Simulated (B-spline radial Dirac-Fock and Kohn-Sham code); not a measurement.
**X-ray scattering factor of Po²⁺**

System: polonium as Po²⁺, configuration [Xe] 4f14 5d10 6s1 6p3 (an excited configuration).

Input of the calculation (task.json; shells as n, l, electrons):

```json
{"items": [{
  "Z": 84,
  "q": 2,
  "cfg": [[1, 0, 2], [2, 0, 2], [2, 1, 6], [3, 0, 2], [3, 1, 6], [3, 2, 10], [4, 0, 2], [4, 1, 6], [4, 2, 10], [4, 3, 14], [5, 0, 2], [5, 1, 6], [5, 2, 10], [6, 0, 1], [6, 1, 3]],
  "A": 209,
  "rrms": 5.5628,
  "do": ["scatter"],
  "s": [0.0, 0.08, 0.09, 0.11, 0.14, 0.16, 0.2, 0.24, 0.29, 0.35, 0.43, 0.51, 0.62, 0.75, 0.91, 1.1, 1.34, 1.62, 1.95, 2.37, 2.86, 3.46, 4.19],
  "pz": [0, 0.1, 0.14, 0.2, 0.29, 0.41, 0.58, 0.82, 1.2, 1.6, 2.3, 3.3, 4.7, 6.7, 9.5, 13.0, 19.0, 27.0, 38.0, 54.0, 77.0],
  "hv_scatter": [10000, 17479.3, 20000, 30000, 100000, 200000, 500000, 1000000]
}]}
```

Run with: `python xray_run.py task.json out`

Model: relativistic Hartree-Fock (Dirac-Fock) wave functions, averaged over the configuration. Program: a B-spline atomic structure program. f₀ is the Fourier transform of the spherical electron density, S the Waller-Hartree incoherent function, and s = sin θ/λ. The electron scattering factor follows from the Mott-Bethe formula f_e = 0.023934 Å⁻¹·(Z − f₀)/s².

| s (Å⁻¹) | f₀ | S | f_e (Å) |
| --- | --- | --- | --- |
| 0 | 82.000 | 0.000 | – |
| 0.08 | 79.594 | 2.628 | 16.478 |
| 0.09 | 79.010 | 3.189 | 14.745 |
| 0.11 | 77.716 | 4.349 | 12.431 |
| 0.14 | 75.545 | 6.092 | 10.325 |
| 0.16 | 74.006 | 7.221 | 9.343 |
| 0.2 | 70.851 | 9.376 | 7.868 |
| 0.24 | 67.718 | 11.405 | 6.765 |
| 0.29 | 63.944 | 13.780 | 5.708 |
| 0.35 | 59.674 | 16.445 | 4.753 |
| 0.43 | 54.460 | 19.836 | 3.824 |
| 0.51 | 49.827 | 23.119 | 3.145 |
| 0.62 | 44.401 | 27.385 | 2.466 |
| 0.75 | 39.168 | 31.883 | 1.908 |
| 0.91 | 33.919 | 36.463 | 1.447 |
| 1.1 | 28.755 | 40.790 | 1.093 |
| 1.34 | 23.531 | 45.322 | 0.806 |
| 1.62 | 19.198 | 49.903 | 0.591 |
| 1.95 | 16.056 | 54.599 | 0.428 |
| 2.37 | 13.664 | 59.519 | 0.300 |
| 2.86 | 11.488 | 63.759 | 0.212 |
| 3.46 | 9.057 | 67.348 | 0.150 |
| 4.19 | 6.837 | 70.402 | 0.105 |

f₀ starts at the number of electrons, 82, and has fallen to half at s ≈ 0.70 Å⁻¹. The sum of ⟨r²⟩ over the electrons is 54.89 bohr². For an ion f_e diverges as s goes to zero, because of the net charge.
